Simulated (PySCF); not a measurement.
**From a computed spectrum to the compound**

A species of 3 atoms with charge 0 has these harmonic modes (PBE0, small Gaussian bases with core potentials, PySCF 2.14.0):

```tsv
cm⁻¹	km/mol	symmetry
33	8.8	a1
167	8.2	a1
184	56.4	b2
```

Which species is it, and in which structure?

RaBr2 (singlet):
```xyz
3

Ra    0.0000    0.0000   -0.5093
Br    2.7316    0.0000    0.7294
Br   -2.7316    0.0000    0.7294
```
Ideal gas at 298.15 K and 1 bar: S = 349.2 J/(mol K), Cp = 57.2 J/(mol K), H − H(0 K) = 15.4 kJ/mol (rigid rotor, harmonic modes, spin degeneracy alone; the modes under 60 cm⁻¹ make these uncertain). 
 Other answers can fit too; this one was computed.

Timing: the PySCF run behind this (3 atoms in its input) took 27 s of wall time on 2 threads of Arm Neoverse V1. The host was shared with other jobs, which can slow a run.
